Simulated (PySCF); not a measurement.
# Mayer bond orders and bond lengths

Compound: 3-hydroxypyridine, C5H5NO.
SMILES with atom numbers: `[OH:1][c:2]1[cH:3][cH:4][cH:5][n:6][cH:7]1` (hydrogens: H8 on O1; H9 on C3; H10 on C4; H11 on C5; H12 on C7)

Bond orders from the PBE0/pcSseg-1 density (PySCF). The structure is a single PBE0-D3(BJ)/def2-SVP conformer in the gas phase; no vibrational or solvent corrections.

(1) How far do the computed orders between heavy atoms stray from the drawn ones?

(2) Set the Mayer orders of the bonds between heavy atoms beside their lengths.

## Answers

(1) The largest departure is 0.191, at C7–C2 (drawn aromatic, 1.309), counting aromatic bonds as 1.5. The bonds drawn aromatic range from 1.31 to 1.50.

(2) 
```json
{"bond": "O1–C2", "drawn as": "single", "length (Å)": "1.346", "Mayer order": "1.076"}
{"bond": "C2–C3", "drawn as": "aromatic", "length (Å)": "1.397", "Mayer order": "1.372"}
{"bond": "C3–C4", "drawn as": "aromatic", "length (Å)": "1.389", "Mayer order": "1.448"}
{"bond": "C4–C5", "drawn as": "aromatic", "length (Å)": "1.396", "Mayer order": "1.382"}
{"bond": "C5–N6", "drawn as": "aromatic", "length (Å)": "1.330", "Mayer order": "1.466"}
{"bond": "N6–C7", "drawn as": "aromatic", "length (Å)": "1.326", "Mayer order": "1.501"}
{"bond": "C7–C2", "drawn as": "aromatic", "length (Å)": "1.401", "Mayer order": "1.309"}
```

By pair of heavy elements: C–C: lowest C7–C2 (1.309, 1.401 Å), highest C3–C4 (1.448, 1.389 Å). C–N: lowest C5–N6 (1.466, 1.330 Å), highest N6–C7 (1.501, 1.326 Å).

Task: And the bonds to hydrogen?

Result: H–O: 0.94 (1 bond); C–H: 0.96 to 0.97 (4 bonds).

Task: Sum the orders of all bonds at each heavy atom with more than one neighbour and set the sums beside the valence in the SMILES.

Result: O1 2.017 (drawn 2), C2 3.757 (drawn 4), C3 3.781 (drawn 4), C4 3.788 (drawn 4), C5 3.818 (drawn 4), N6 2.967 (drawn 3), C7 3.770 (drawn 4). Orders between atoms that aren't bonded are not in these sums.

For a closed shell the Mayer order of atoms A and B is Σ (PS)μν (PS)νμ over the basis functions μ on A and ν on B, with P the density and S the overlap matrix.

Conformer computed: `[OH:1][c:2]1[cH:3][cH:4][cH:5][n:6][cH:7]1`: H–O1–C2–C3 180°.

The PBE0/pcSseg-1 NMR shielding run behind this (12 atoms in its input) took 14 s of wall time on one thread (processor not recorded).
